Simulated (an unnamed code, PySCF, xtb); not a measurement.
Energy difference 2 R1 → P1, each structure at its B3LYP-D3(BJ)/def2-SVP stationary point, reached from a drawn start (curvature not checked).
P1: C12H12 (SMILES C12C3C4C1C1C4C4C5C3C2C5C14), charge 0, multiplicity 1.
R1: C6H6 (SMILES c1ccccc1), charge 0, multiplicity 1.

P less R. No zero-point or thermal terms.

Programs: unnamed code; PySCF for the D3/D4 terms; xtb for the GFN methods. All values are computed, each at the level named.

### Question
One of these levels gives 0.802 eV for the reaction energy. Which one is it?
(A) GFN2-xTB
(B) HF/cc-pVTZ
(C) PBE-D4/def2-TZVPP
(D) r2SCAN-D3(BJ)/def2-TZVPP

### Answer
A, GFN2-xTB. The others give 6.250 (HF/cc-pVTZ), 4.767 (PBE-D4/def2-TZVPP), 5.353 (r2SCAN-D3(BJ)/def2-TZVPP)
